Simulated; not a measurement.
Consider the cleavage of the Si–P bond: `N[SiH2]P` + `O=CO` → `N[SiH2]OC=O` + PH₃.

Gas-phase electronic energies from the program, PBE0-D4/def2-TZVP geometries. CCSD(T)/CBS adds triple-zeta CCSD(T) − MP2 to the extrapolated MP2 energy (def2 sets, frozen cores). This one scheme is used for every species. Functionals use def2-TZVPP. B3LYP here is the variant with VWN-RPA as its local correlation; programs differ in this. Each species was taken in one conformer, which may not be the lowest.

`N[SiH2]P`:

Z-matrix (Å, degrees):
```
Si
P 1 2.257
N 1 1.718 2 108.0
H 1 1.494 2 110.1 3 -126.2
H 1 1.487 2 109.1 3 115.8
H 2 1.424 1 92.6 3 68.3
H 2 1.423 1 93.3 3 161.0
H 3 1.007 1 119.9 2 149.4
H 3 1.007 1 121.1 2 -63.7
```

`O=CO`:

```xyz
5

O     0.292    0.962    0.880
C     0.193    0.344   -0.137
O    -0.367   -0.863   -0.252
H     0.550    0.683   -1.120
H    -0.667   -1.126    0.631
```

`N[SiH2]OC=O`:

Z-matrix (Å, degrees):
```
Si
O 1 1.707
N 1 1.697 2 109.7
H 1 1.476 2 107.3 3 118.0
H 1 1.476 2 107.3 3 -118.0
C 2 1.326 1 118.9 3 180.0
H 3 1.006 1 121.7 2 -76.7
H 3 1.006 1 121.7 2 76.7
O 6 1.199 2 124.7 1 0.0
H 6 1.101 2 111.4 1 -180.0
```

PH₃:

Cartesian coordinates in Å:
```
P -0.315 -0.380 -0.306
H -0.639 0.004 1.022
H -0.101 0.960 -0.723
H 1.055 -0.584 0.006
```

```json
{"level": "PBE-D4", "ΔE (kJ/mol)": "-63.4", "difference from CCSD(T)/CBS": "20.9"}
{"level": "r2SCAN-D4", "ΔE (kJ/mol)": "-78.3", "difference from CCSD(T)/CBS": "6.0"}
{"level": "B3LYP-D4", "ΔE (kJ/mol)": "-83.5", "difference from CCSD(T)/CBS": "0.8"}
{"level": "ωB97X-V", "ΔE (kJ/mol)": "-83.4", "difference from CCSD(T)/CBS": "0.9"}
{"level": "ωB97M-V", "ΔE (kJ/mol)": "-85.6", "difference from CCSD(T)/CBS": "-1.3"}
{"level": "PBE", "ΔE (kJ/mol)": "-64.0", "difference from CCSD(T)/CBS": "20.3"}
{"level": "r2SCAN", "ΔE (kJ/mol)": "-78.3", "difference from CCSD(T)/CBS": "6.0"}
{"level": "HF/def2-TZVPP", "ΔE (kJ/mol)": "-102.1", "difference from CCSD(T)/CBS": "-17.8"}
{"level": "SCS-MP2/def2-TZVPP", "ΔE (kJ/mol)": "-92.1", "difference from CCSD(T)/CBS": "-7.8"}
{"level": "CCSD/def2-TZVPP", "ΔE (kJ/mol)": "-89.3", "difference from CCSD(T)/CBS": "-5.0"}
{"level": "CCSD(T)/def2-TZVPP", "ΔE (kJ/mol)": "-86.9", "difference from CCSD(T)/CBS": "-2.6"}
{"level": "MP2/def2-QZVPP", "ΔE (kJ/mol)": "-86.5", "difference from CCSD(T)/CBS": "-2.2"}
{"level": "SCS-MP2/def2-QZVPP", "ΔE (kJ/mol)": "-90.8", "difference from CCSD(T)/CBS": "-6.5"}
{"level": "HF/CBS(def2)", "ΔE (kJ/mol)": "-103.7", "difference from CCSD(T)/CBS": "-19.4"}
{"level": "MP2/CBS(def2)", "ΔE (kJ/mol)": "-84.9", "difference from CCSD(T)/CBS": "-0.6"}
{"level": "CCSD/CBS(def2)", "ΔE (kJ/mol)": "-86.6", "difference from CCSD(T)/CBS": "-2.3"}
{"level": "CCSD(T)/CBS", "ΔE (kJ/mol)": "-84.3", "difference from CCSD(T)/CBS": "0"}
```

Largest T1 diagnostic among the species: 0.016.

From PBE to PBE0 (25 % exact exchange), in def2-TZVPP and without D4, ΔE moves by −5.2 kJ/mol. In def2-TZVPP, CCSD(T) changes the Hartree–Fock value by +15.2 kJ/mol (the triples alone add +2.3 kJ/mol) and MP2 changes it by +14.6 kJ/mol.

CCSD(T)/CBS has its own doubt, a few kJ/mol and more with outer-core shells, so smaller differences from it don't rank the levels.

Wall times of runs on species here (4 to 10 atoms): PBE-D4/def2-TZVPP single point (4 runs), 0.7 to 2.4 s each on 2 to 4 threads; B3LYP-D4/def2-TZVPP single point (4 runs), 0.85 to 4 s each on 2 to 4 threads; wB97X-V/def2-TZVPP single point (4 runs), 2 to 7.5 s each on 2 to 4 threads; PBE0-D4/def2-TZVP relaxation (4 runs), 2.5 to 28 s each on 2 to 4 threads; CCSD(T)/def2-TZVPP single point (4 runs), 1 to 39 s each on 2 to 4 threads; CCSD(T)/def2-QZVPP single point (2 runs), 10 s to 8 min each on 2 threads. They ran on various AMD EPYC, Arm Neoverse and Intel Xeon processors (where recorded). Some hosts were shared with other jobs. The program was a development build.
